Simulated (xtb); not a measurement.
Relaxation of C2H9ClSi2 (intended: SMILES C[SiH2][Si@@H](C)Cl; torsions set: C1-Si2-Si3-Cl5 = 120 deg, H6-C1-Si2-Si3 = -60 deg, Cl5-Si3-C4-H12 = 60 deg). Method: GFN2-xTB (xtb).

```bash
xtb start.xyz --gfn 2 --chrg 0 --uhf 0 --ohess vtight --cycles 600 --iterations 500
```

```xyz
14

C      1.884385     0.102607     0.402852
Si     0.553438    -1.172673     0.692879
Si    -1.390068    -0.392368    -0.078626
C     -1.127376     1.308568    -0.799851
Cl    -2.110502    -1.676748    -1.566273
H      1.969853     0.306645    -0.684123
H      2.852613    -0.280818     0.784954
H      1.620919     1.038967     0.936212
H      0.898990    -2.413507    -0.015710
H      0.435714    -1.439534     2.133763
H     -2.361755    -0.316268     1.022065
H     -2.090405     1.697228    -1.189837
H     -0.745515     1.989025    -0.011511
H     -0.390359     1.249034    -1.626768
```

Output:

```
   -------------------------------------------------
          |                Calculation Setup                |
           -------------------------------------------------

          program call               : xtb start.xyz --gfn 2 --chrg 0 --uhf 0 --ohess vtight --cycles 600 --iterations 500
          coordinate file            : start.xyz


           -------------------------------------------------
          |                 G F N 2 - x T B                 |
           -------------------------------------------------

        Reference                      10.1021/acs.jctc.8b01176
      * Hamiltonian:
        H0-scaling (s, p, d)           1.850000    2.230000    2.230000
        zeta-weighting                 0.500000
      * Dispersion:
        s8                             2.700000
        a1                             0.520000
        a2                             5.000000
        s9                             5.000000
      * Repulsion:
        kExp                           1.500000    1.000000
        rExp                           1.000000
      * Coulomb:
        alpha                          2.000000
        third order                    shell-resolved
        anisotropic                    true
        a3                             3.000000
        a5                             4.000000
        cn-shift                       1.200000
        cn-exp                         4.000000
        max-rad                        5.000000


          ...................................................
          :                      SETUP                      :
          :.................................................:
          :  # basis functions                  47          :
          :  # atomic orbitals                  44          :
          :  # shells                           22          :
          :  # electrons                        32          :
          :  max. iterations                   500          :
          :  Hamiltonian                  GFN2-xTB          :
          :  restarted?                      false          :
          :  GBSA solvation                  false          :
          :  PC potential                    false          :
          :  electronic temp.          300.0000000     K    :
          :  accuracy                    1.0000000          :
          :  -> integral cutoff          0.2500000E+02      :
          :  -> integral neglect         0.1000000E-07      :
          :  -> SCF convergence          0.1000000E-05 Eh   :
          :  -> wf. convergence          0.1000000E-03 e    :
          :  Broyden damping             0.4000000          :
          :  net charge                          0          :
          :  unpaired electrons                  0          :
          ...................................................

 iter      E             dE          RMSdq      gap      omega  full diag
   1    -16.9300480 -0.169300E+02  0.536E+00    4.71       0.0  T
   2    -17.0467320 -0.116684E+00  0.258E+00    4.23       1.0  T
   3    -17.0521932 -0.546127E-02  0.187E+00    4.38       1.0  T
   4    -17.0531900 -0.996803E-03  0.895E-01    4.32       1.0  T
   5    -17.0548675 -0.167744E-02  0.338E-01    4.36       1.0  T
   6    -17.0549869 -0.119461E-03  0.266E-01    4.36       1.0  T
   7    -17.0550842 -0.972744E-04  0.532E-02    4.35       1.0  T
   8    -17.0550866 -0.237073E-05  0.239E-02    4.35       1.1  T
   9    -17.0550879 -0.130888E-05  0.177E-02    4.35       1.5  T
  10    -17.0550888 -0.935253E-06  0.104E-02    4.35       2.6  T
  11    -17.0550892 -0.368998E-06  0.646E-03    4.35       4.1  T
  12    -17.0550893 -0.138048E-06  0.307E-03    4.35       8.7  T
  13    -17.0550894 -0.235389E-07  0.168E-03    4.35      15.9  T
  14    -17.0550894 -0.952979E-08  0.765E-04    4.35      34.9  T
  15    -17.0550894 -0.214916E-08  0.272E-04    4.35      98.1  T

   *** convergence criteria satisfied after 15 iterations ***

         #    Occupation            Energy/Eh            Energy/eV
      -------------------------------------------------------------
         1        2.0000           -1.0437018             -28.4006
       ...           ...                  ...                  ...
        10        2.0000           -0.4461265             -12.1397
        11        2.0000           -0.4355130             -11.8509
        12        2.0000           -0.4297960             -11.6953
        13        2.0000           -0.4250479             -11.5661
        14        2.0000           -0.4165169             -11.3340
        15        2.0000           -0.4107953             -11.1783
        16        2.0000           -0.3676115             -10.0032 (HOMO)
        17                         -0.2077992              -5.6545 (LUMO)
        18                         -0.2009928              -5.4693
        19                         -0.1690450              -4.5999
        20                         -0.1491236              -4.0579
[...]

      molecular mass/u    :      124.7168736
   center of mass at/Å    :       -0.9229884      -0.4489941       0.2791116
  moments of inertia/u·Å² :        0.1366885E+03   0.3919732E+03   0.4909776E+03
rotational constants/cm⁻¹ :        0.1233288E+00   0.4300710E-01   0.3433483E-01

 * 13 selected distances

     #   Z          #   Z                                           value/Å
     1   6 C        2  14 Si                                      1.9011015
     2  14 Si       3  14 Si                                      2.3228594 (max)
     3  14 Si       4   6 C                                       1.9057575
     3  14 Si       5  17 Cl                                      2.0425662
     1   6 C        6   1 H                                       1.0863494
     1   6 C        7   1 H                                       1.0855889 (min)
     1   6 C        8   1 H                                       1.0863425
     2  14 Si       9   1 H                                       1.4713464
     2  14 Si      10   1 H                                       1.4712323
     3  14 Si      11   1 H                                       1.4709102
     4   6 C       12   1 H                                       1.0871207
     4   6 C       13   1 H                                       1.0860688
     4   6 C       14   1 H                                       1.0872783

 * 5 distinct bonds (by element types)

   Z      Z             #   av. dist./Å        max./Å        min./Å
   1 H    6 C           6     1.0864581     1.0872783     1.0855889
   1 H   14 Si          3     1.4711630     1.4713464     1.4709102
   6 C   14 Si          2     1.9034295     1.9057575     1.9011015
  14 Si  14 Si          1     2.3228594     2.3228594     2.3228594
  14 Si  17 Cl          1     2.0425662     2.0425662     2.0425662

           -------------------------------------------------
          |               Frequency Printout                |
           -------------------------------------------------
 projected vibrational frequencies (cm⁻¹)
eigval :       -0.00    -0.00    -0.00     0.00     0.00     0.00
eigval :       16.63    86.21   120.86   135.20   141.93   165.08
eigval :      178.80   383.30   408.04   494.31   553.45   606.12
eigval :      633.81   662.40   732.36   746.43   798.50   811.84
eigval :      820.67   826.63   840.69  1371.95  1373.56  1482.79
Molecule has no symmetry elements
It seems to be the C1 point group
eigval :     1483.73  1490.33  1493.38  2160.27  2185.25  2194.42
eigval :     3026.28  3029.67  3034.02  3035.93  3041.87  3045.03
 reduced masses (amu)
   1: 22.84   2: 23.70   3: 21.86   4: 22.55   5: 28.61   6: 14.95   7: 14.28   8: 17.88
   9:  3.57  10:  6.28  11: 13.62  12: 17.56  13: 18.96  14: 17.19  15: 14.85  16: 27.73
  17:  1.28  18:  2.47  19:  1.84  20:  2.43  21: 16.41  22: 15.30  23:  3.19  24:  3.79
  25:  3.89  26:  3.94  27:  4.77  28:  3.04  29:  3.00  30:  1.59  31:  1.60  32:  1.60
  33:  1.60  34:  1.87  35:  2.09  36:  1.63  37:  1.95  38:  1.61  39:  1.96  40:  1.65
  41:  1.63  42:  1.58
 IR intensities (km·mol⁻¹)
   1:  0.44   2:  0.10   3:  0.07   4:  0.12   5:  0.63   6:  0.16   7:  0.04   8:  1.75
   9:  0.58  10:  1.56  11:  1.25  12:  3.35  13:  6.98  14: 34.10  15: 10.35  16: 57.13
  17:  5.16  18:320.69  19:207.99  20: 40.69  21: 43.93  22: 91.82  23:205.06  24:242.30
  25: 52.69  26:148.79  27: 26.64  28:  3.59  29: 15.11  30:  1.03  31:  0.53  32:  0.18
  33:  1.00  34: 84.35  35:557.81  36:171.82  37: 24.53  38: 21.84  39: 33.84  40: 20.08
  41: 15.43  42: 13.93
 Raman intensities (Ä⁴*amu⁻¹)
   1:  0.00   2:  0.00   3:  0.00   4:  0.00   5:  0.00   6:  0.00   7:  0.00   8:  0.00
   9:  0.00  10:  0.00  11:  0.00  12:  0.00  13:  0.00  14:  0.00  15:  0.00  16:  0.00
  17:  0.00  18:  0.00  19:  0.00  20:  0.00  21:  0.00  22:  0.00  23:  0.00  24:  0.00
  25:  0.00  26:  0.00  27:  0.00  28:  0.00  29:  0.00  30:  0.00  31:  0.00  32:  0.00
  33:  0.00  34:  0.00  35:  0.00  36:  0.00  37:  0.00  38:  0.00  39:  0.00  40:  0.00
  41:  0.00  42:  0.00
 output can be read by thermo (or use thermo option).
 writing <g98.out> molden fake output.
 recommended (thermochemical) frequency scaling factor: 1.0
           -------------------------------------------------
          |             Thermodynamic Functions             |
           -------------------------------------------------

c1  symmetry found (for desy threshold:  0.10E+00) used in thermo

          ...................................................
          :                      SETUP                      :
          :.................................................:
          :  # frequencies                          36      :
          :  # imaginary freq.                       0      :
          :  linear?                             false      :
          :  only rotor calc.                    false      :
          :  symmetry                               c1      :
          :  rotational number                       1      :
          :  scaling factor                  1.0000000      :
          :  rotor cutoff                   50.0000000 cm⁻¹ :
          :  imag. cutoff                  -20.0000000 cm⁻¹ :
          :.................................................:

    mode    ω/cm⁻¹     T·S(HO)/kcal·mol⁻¹    T·S(FR)/kcal·mol⁻¹   T·S(vib)
   ------------------------------------------------------------------------
       1     16.63    -2.08717 (  1.21%)    -1.38174 ( 98.79%)    -1.39027
       2     86.21    -1.11636 ( 89.84%)    -0.89500 ( 10.16%)    -1.09386
       3    120.86    -0.92025 ( 97.15%)    -0.79496 (  2.85%)    -0.91669
       4    135.20    -0.85591 ( 98.16%)    -0.76177 (  1.84%)    -0.85419
       5    141.93    -0.82816 ( 98.48%)    -0.74737 (  1.52%)    -0.82694
       6    165.08    -0.74260 ( 99.17%)    -0.70262 (  0.83%)    -0.74227
       7    178.80    -0.69795 ( 99.39%)    -0.67899 (  0.61%)    -0.69784
   ------------------------------------------------------------------------

   temp. (K)  partition function   enthalpy   heat capacity  entropy
                                   cal/mol     cal/K/mol   cal/K/mol   J/K/mol
 298.15  VIB  0.253E+04             4375.513     25.719     27.812
         ROT  0.392E+06              888.752      2.981     28.574
         INT  0.991E+09             5264.265     28.700     56.386
         TR   0.135E+28             1481.254      4.968     40.358
         TOT                        6745.5189    33.6681    96.7440   404.7769

       T/K    H(0)-H(T)+PV         H(T)/Eh          T*S/Eh         G(T)/Eh
   ------------------------------------------------------------------------
    298.15    0.107497E-01    0.110105E+00    0.459662E-01    0.641383E-01
   ------------------------------------------------------------------------

         :::::::::::::::::::::::::::::::::::::::::::::::::::::
         ::                  THERMODYNAMIC                  ::
         :::::::::::::::::::::::::::::::::::::::::::::::::::::
         :: total free energy         -16.840761760772 Eh   ::
         ::.................................................::
         :: total energy              -16.904900072462 Eh   ::
         :: zero point energy           0.099354834505 Eh   ::
         :: G(RRHO) w/o ZPVE           -0.035216522815 Eh   ::
         :: G(RRHO) contrib.            0.064138311691 Eh   ::
         :::::::::::::::::::::::::::::::::::::::::::::::::::::

optimized geometry written to: xtbopt.xyz


           -------------------------------------------------
          | TOTAL ENERGY              -16.904900072462 Eh   |
          | TOTAL ENTHALPY            -16.794795569289 Eh   |
          | TOTAL FREE ENERGY         -16.840761760772 Eh   |
          | GRADIENT NORM               0.000110317535 Eh/α |
          | HOMO-LUMO GAP               4.394696079774 eV   |
           -------------------------------------------------
```

Convergence was not reached. Cause: the optimiser ran out of steps.
